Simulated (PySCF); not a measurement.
PySCF input:

```python
from pyscf import gto, scf, dft

mol = gto.M(
    atom='''
    C    -1.85426733    0.16959933    0.15915329
    C    -0.42817483   -0.14043422   -0.20349939
    O    -0.07230831   -0.83387966   -1.12113626
    O     0.42913392    0.46702689    0.64298674
    C     1.82311297    0.23895862    0.38704490
    H    -2.52230582   -0.33652117   -0.53162408
    H    -2.02171473    1.24668551    0.11879386
    H    -2.05722758   -0.15398592    1.18076024
    H     2.09237989    0.59834537   -0.60548024
    H     2.35607642    0.79512628    1.15308032
    H     2.05416205   -0.82357041    0.45347323
    ''',
    basis='def2-tzvpd',
    charge=0,
    spin=0,
    verbose=4,
)

mf = scf.RHF(mol).density_fit(auxbasis='def2-universal-jkfit')
mf.conv_tol = 1e-9
mf.max_cycle = 100
mf.max_memory = 1500
mf.kernel()
if not mf.converged:
    mf = mf.newton()
    mf.kernel(mf.make_rdm1())
mf.analyze()
```

**Question.** Predict the final energy.

**Answer.** -266.94662 Eh (HF/def2-TZVPD).
